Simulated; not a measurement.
A basis-limit estimate, worked out

An elementary step of C2H8AlClO, closed shell (C₂H₆AlCl ([CH3][Al]([CH3])[Cl]) + H₂O → CH₄AlClO ([CH3][Al]([OH])[Cl]) + CH₄; Al–C, H–O broken or loosened, Al–O, C–H formed or tightened). “Start” and “end” are the PBE0-D4/def2-TZVP structures reached by relaxing down either side of its saddle point, with the molecules still in contact.

Computed with an electronic-structure code (basis: def2-TZVPP and def2-QZVPP); correlated methods freeze the cores.

Energies in eV:

| quantity | end | start |
| --- | --- | --- |
| Hartree–Fock, triple zeta (X = 3) | -23317.76584 | -23316.95203 |
| Hartree–Fock, quadruple zeta (X = 4) | -23318.52412 | -23317.69859 |
| MP2 correlation, X = 3 | -24.15387 | -24.26928 |
| MP2 correlation, X = 4 | -26.04738 | -26.17468 |
| CCSD(T) correlation, X = 3 | -26.57086 | -26.70220 |

(1) Work out the step energy at the basis limit: extrapolate Hartree–Fock as E(X) = E∞ + A exp(−7.88 √X) and the MP2 correlation as E(X) = E∞ + B X^−2.97 (the exponents that Neese and Valeev fitted for def2-TZVPP and QZVPP), then add CCSD(T) − MP2 in triple zeta.

T1 diagnostic: at most 0.010.

Results:

(1) Each step is linear, so take the differences first (end − start): Hartree–Fock -0.81381 (X = 3) and -0.82553 (X = 4); MP2 correlation 0.11541 and 0.12730; CCSD(T) correlation 0.13134.
Two points give E∞ = E(4) + w [E(4) − E(3)], with w = 1/(exp(7.88 (2 − √3)) − 1) = 0.1377 for Hartree–Fock and w = 1/((4/3)^2.97 − 1) = 0.7407 for the correlation.
Hartree–Fock: -0.82553 + 0.1377 × (-0.01172) = -0.8271 eV.
MP2 correlation: 0.12730 + 0.7407 × 0.01189 = 0.1361 eV.
CCSD(T) − MP2: 0.13134 − 0.11541 = 0.0159 eV.
Sum: -0.8271 + 0.1361 + 0.0159 = -0.6751 eV, or -15.57 kcal/mol. Plain CCSD(T) in triple zeta gives -0.6825 eV, so the larger basis shifts the result by 0.0074 eV.

The step is the kind of ligand exchange by which a precursor binds to a hydroxyl group, or is hydrolysed, in atomic layer deposition of oxides.

Labels in which every atom is bracketed show which atoms are joined, not bond orders.

For scale, one of the runs: CCSD(T)/def2-TZVPP, 289 basis functions, launched by `dft run in.yaml --threads 8 --pin off --events-out ev --progress --plain --max-ram 19148MiB`. Time: 2.3 min of wall clock on 8 CPU threads of an Arm Neoverse V1; the host was shared. Peak host memory: 8.8 GiB.
